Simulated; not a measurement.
`N[SiH]([SiH3])[SeH]` + `OCF` → `FCO[SiH3]` + `N[SiH2][SeH]`  (cleavage of the Si–Si bond)

Computed with an electronic-structure code on PBE0-D4/def2-TZVP structures; ΔE is electronic, products minus reactants. CBS: MP2 limit from def2 TZ/QZ plus the TZ coupled-cluster correction, frozen cores. Functionals use def2-TZVPP. B3LYP here is the variant with VWN-RPA as its local correlation; programs differ in this. HSE06 is defined as in plane-wave codes. For Se outer-core shells are correlated without core-valence functions, which leaves a few kJ/mol of doubt a bond. Scalar relativity is left out up to krypton. Each species was taken in one conformer, which may not be the lowest.

```
             level  ΔE (kJ/mol)  difference from CCSD(T)/CBS
       LDA (SPW92)        -65.4                         19.6
            PBE-D4        -60.9                         24.1
         revPBE-D4        -61.0                         24.0
         r2SCAN-D4        -80.2                          4.8
            B97M-V        -80.2                          4.8
           PBE0-D4        -66.9                         18.1
          B3LYP-D4        -83.5                          1.5
        r2SCAN0-D4        -81.8                          3.2
          HSE06-D4        -66.7                         18.3
          BHLYP-D4        -91.4                         -6.4
      CAM-B3LYP-D4        -91.1                         -6.1
           ωB97X-V        -84.1                          0.9
           ωB97M-V        -88.8                         -3.8
            B2PLYP        -92.0                         -7.0
          PBE-QIDH        -81.2                          3.8
               PBE        -64.3                         20.7
            r2SCAN        -81.2                          3.8
              PBE0        -70.2                         14.8
             B3LYP        -89.2                         -4.2
           r2SCANh        -82.0                          3.0
           r2SCAN0        -83.1                          1.9
             HSE06        -70.1                         14.9
             BHLYP        -98.3                        -13.3
         CAM-B3LYP        -94.8                         -9.8
           LC-ωPBE        -78.0                          7.0
RPA@PBE/def2-TZVPP        -88.8                         -3.8
       HF/def2-SVP       -100.3                        -15.3
     CCSD/def2-SVP        -85.1                         -0.1
  CCSD(T)/def2-SVP        -83.2                          1.8
     HF/def2-TZVPP       -110.5                        -25.5
    MP2/def2-TZVPP        -92.4                         -7.4
SCS-MP2/def2-TZVPP        -97.4                        -12.4
   CCSD/def2-TZVPP        -89.1                         -4.1
CCSD(T)/def2-TZVPP        -86.0                         -1.0
     HF/def2-QZVPP       -112.6                        -27.6
    MP2/def2-QZVPP        -92.6                         -7.6
SCS-MP2/def2-QZVPP        -97.4                        -12.4
      HF/CBS(def2)       -112.9                        -27.9
     MP2/CBS(def2)        -91.5                         -6.5
    CCSD/CBS(def2)        -88.2                         -3.2
       CCSD(T)/CBS        -85.0                            0
```

Largest T1 diagnostic among the species: 0.012.

In def2-TZVPP, CCSD(T) changes the Hartree–Fock value by +24.5 kJ/mol (the triples alone add +3.1 kJ/mol) and MP2 changes it by +18.1 kJ/mol. From PBE to PBE0 (25 % exact exchange), in def2-TZVPP and without D4, ΔE moves by −5.9 kJ/mol.

CCSD(T)/CBS has its own doubt, a few kJ/mol and more with outer-core shells, so smaller differences from it don't rank the levels.

Wall times of runs on species here (6 to 11 atoms): HSE06-D4/def2-TZVPP single point, 1 s on 2 threads; PBE0-D4/def2-TZVPP single point (4 runs), 0.9 to 3.6 s each on 2 to 4 threads; CAM-B3LYP-D4/def2-TZVPP single point (4 runs), 1.1 to 6 s each on 2 to 4 threads; r2SCAN0-D4/def2-TZVPP single point (4 runs), 1.4 to 7.5 s each on 2 to 4 threads; MP2/def2-QZVPP single point (4 runs), 4.3 to 23 s each on 2 to 4 threads; PBE0-D4/def2-TZVP vibrational analysis (4 runs), 24 s to 3.9 min each on 2 to 4 threads. They ran on Arm Neoverse V1 or Intel Xeon Platinum 8488C (where recorded). Some hosts were shared, and the program was a development build.
